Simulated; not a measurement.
Isolated molecules relaxed with PBE0-D4/def2-TZVP; ΔE leaves out vibrations. CBS: MP2 limit from def2 TZ/QZ plus the TZ coupled-cluster correction, frozen cores. This one scheme is used for every species. Functionals use def2-TZVPP. One conformer a species, not always the lowest.

`CBC(C)N` + H₂O → `CC(N)O` + `BC`  (formal hydrolysis of a C–B bond)

```csv
level,ΔE (kJ/mol)
ωB97X-V,39.8
PBE,43.2
HF/def2-TZVPP,24.4
MP2/def2-TZVPP,51.7
SCS-MP2/def2-TZVPP,44.0
CCSD/def2-TZVPP,44.5
HF/def2-QZVPP,25.2
CCSD/CBS(def2),49.3
```

Problem. What does CCSD(T)/CBS give? (An estimate is asked.)

Solution. The calculation gave: +51.0 kJ/mol. The listed levels differ from it by -11.2, -7.8, -26.6, 0.7, -7.0, -6.5, -25.8, -1.7 kJ/mol.

Largest T1 diagnostic among the species: 0.010.

In def2-TZVPP, CCSD(T) changes the Hartree–Fock value by +21.8 kJ/mol (the triples alone add +1.6 kJ/mol) and MP2 changes it by +27.3 kJ/mol. The D4 term adds +7.8 kJ/mol with B3LYP and +4.6 kJ/mol with PBE0; it sums over pairs of atoms, weighted by their polarisabilities, and B3LYP, whose exchange is more repulsive, gets the larger term.

B3LYP here is the variant with VWN-RPA as its local correlation; programs differ in this.

CCSD(T)/CBS has its own doubt, a few kJ/mol and more with outer-core shells, so smaller differences from it don't rank the levels.

Wall-clock times of runs on species here (3 to 15 atoms): PBE0-D4/def2-TZVPP single point (4 runs), 0.2 to 3.4 s each; CCSD(T)/def2-TZVPP single point (4 runs), 0.3 s to 15 min each. They ran on 2 to 4 threads of Arm Neoverse V1 or Arm Neoverse V2 (where recorded). Some hosts were shared, so the times are rough. The program was a development build.
